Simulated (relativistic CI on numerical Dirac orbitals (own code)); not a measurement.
# Inner-shell lines of Hf⁵⁷⁺

Computed by Dirac-Coulomb-Breit CI, KLI orbitals optimised for each configuration, model QED, unscaled Slater integrals (own radial code, finite nucleus).

CI space (outside the closed core 2s2 2p6): 1s2 3s2 3p3, 1s 3s2 3p4, 1s 3s2 3p3 4p, 1s2 3s 3p4, 1s 3s 3p4 4p, 1s 3s 3p5. Levels of other configurations are missing.

The table holds the strongest lines. The upper levels have an inner-shell vacancy. Auger decay, open to those above the ionisation limit, is not computed, and radiative decays to configurations outside the model are missing too. Absolute energies can be off by a few tenths of a per cent, so close lines can change order. LS names give the leading component, which can be well under half, for lower levels too. Brackets number the levels in order of energy.

```
 E (eV)                      Upper                    Lower   A (s⁻¹)  gA (s⁻¹)
63710.4     1s 3s2 3p4 4P_5/2 [14]  1s2 3s2 3p3 2D°_5/2 [3]  1.44e+15  8.64e+15
63720.9     1s 3s2 3p4 2S_1/2 [16]  1s2 3s2 3p3 2P°_1/2 [4]  3.29e+15  6.57e+15
63722.6     1s 3s2 3p4 4P_5/2 [14]  1s2 3s2 3p3 4S°_3/2 [2]  1.74e+15  1.04e+16
63724.9     1s 3s2 3p4 2P_3/2 [15]  1s2 3s2 3p3 2D°_5/2 [3]  2.73e+15  1.09e+16
64019.4     1s 3s 3p5 2P°_3/2 [22]    1s2 3s 3p4 2S_1/2 [6]  2.18e+15  8.72e+15
64021.1     1s 3s2 3p4 4P_5/2 [14]  1s2 3s2 3p3 2P°_3/2 [1]  1.19e+15  7.14e+15
64028.7     1s 3s2 3p4 2P_1/2 [19]  1s2 3s2 3p3 2P°_1/2 [4]  2.29e+15  4.58e+15
64034.2     1s 3s 3p5 4P°_5/2 [21]    1s2 3s 3p4 4P_5/2 [5]  3.35e+15  2.01e+16
64035.5     1s 3s2 3p4 2P_3/2 [15]  1s2 3s2 3p3 2P°_3/2 [1]  6.54e+15  2.62e+16
64036.8     1s 3s2 3p4 4P_3/2 [17]  1s2 3s2 3p3 2D°_5/2 [3]  1.47e+15  5.86e+15
64042.4     1s 3s2 3p4 2D_3/2 [20]  1s2 3s2 3p3 2P°_1/2 [4]  2.04e+15  8.17e+15
64042.5     1s 3s 3p5 2P°_1/2 [23]    1s2 3s 3p4 2S_1/2 [6]  2.08e+15  4.16e+15
64043.4     1s 3s2 3p4 2D_5/2 [18]  1s2 3s2 3p3 2D°_5/2 [3]  3.23e+15  1.94e+16
64047.7     1s 3s2 3p4 2S_1/2 [16]  1s2 3s2 3p3 2P°_3/2 [1]  3.33e+15  6.66e+15
64048.9     1s 3s2 3p4 4P_3/2 [17]  1s2 3s2 3p3 4S°_3/2 [2]  2.21e+15  8.83e+15
64056.9     1s 3s2 3p4 2P_1/2 [19]  1s2 3s2 3p3 4S°_3/2 [2]  5.39e+15  1.08e+16
64057.7     1s 3s 3p5 2P°_3/2 [22]    1s2 3s 3p4 4P_5/2 [5]  4.88e+15  1.95e+16
64058.5     1s 3s2 3p4 2D_3/2 [20]  1s2 3s2 3p3 2D°_5/2 [3]  3.84e+15  1.53e+16
64070.6     1s 3s2 3p4 2D_3/2 [20]  1s2 3s2 3p3 4S°_3/2 [2]  1.43e+15  5.74e+15
66532.0  1s 3s 3p4 4p 4D°_7/2 [60]    1s2 3s 3p4 4P_5/2 [5]  7.69e+14  6.16e+15
66543.0  1s 3s2 3p3 4p 2D_5/2 [29]  1s2 3s2 3p3 2P°_3/2 [1]  7.62e+14  4.57e+15
66556.1  1s 3s2 3p3 4p 2F_7/2 [42]  1s2 3s2 3p3 2D°_5/2 [3]  7.73e+14  6.18e+15
66561.7  1s 3s2 3p3 4p 4P_5/2 [41]  1s2 3s2 3p3 4S°_3/2 [2]  6.01e+14  3.61e+15
66658.6  1s 3s 3p4 4p 4D°_7/2 [82]    1s2 3s 3p4 4P_5/2 [5]  5.56e+14  4.45e+15
66667.3  1s 3s 3p4 4p 4S°_3/2 [83]    1s2 3s 3p4 4P_5/2 [5]  1.26e+15  5.03e+15
66671.8  1s 3s 3p4 4p 2P°_3/2 [90]    1s2 3s 3p4 2S_1/2 [6]  1.08e+15  4.33e+15
66674.4  1s 3s 3p4 4p 4P°_5/2 [84]    1s2 3s 3p4 4P_5/2 [5]  1.53e+15  9.15e+15
66680.3  1s 3s2 3p3 4p 4P_5/2 [36]  1s2 3s2 3p3 2P°_3/2 [1]  1.15e+15  6.92e+15
66684.3  1s 3s2 3p3 4p 4D_7/2 [56]  1s2 3s2 3p3 2D°_5/2 [3]  4.67e+14  3.74e+15
66686.7  1s 3s 3p4 4p 4D°_7/2 [85]    1s2 3s 3p4 4P_5/2 [5]  1.04e+15  8.29e+15
66692.5  1s 3s2 3p3 4p 2P_3/2 [38]  1s2 3s2 3p3 2P°_3/2 [1]  1.02e+15  4.07e+15
66696.5  1s 3s2 3p3 4p 2P_3/2 [55]  1s2 3s2 3p3 4S°_3/2 [2]  9.72e+14  3.89e+15
66699.8  1s 3s2 3p3 4p 4P_5/2 [58]  1s2 3s2 3p3 4S°_3/2 [2]  1.26e+15  7.59e+15
66700.0  1s 3s2 3p3 4p 2D_5/2 [62]  1s2 3s2 3p3 2D°_5/2 [3]  1.61e+15  9.68e+15
66704.6  1s 3s2 3p3 4p 2F_7/2 [64]  1s2 3s2 3p3 2D°_5/2 [3]  1.25e+15  1.00e+16
```

Run time: the calculation behind this needed 0.18 s of wall time on one thread (processor not recorded).
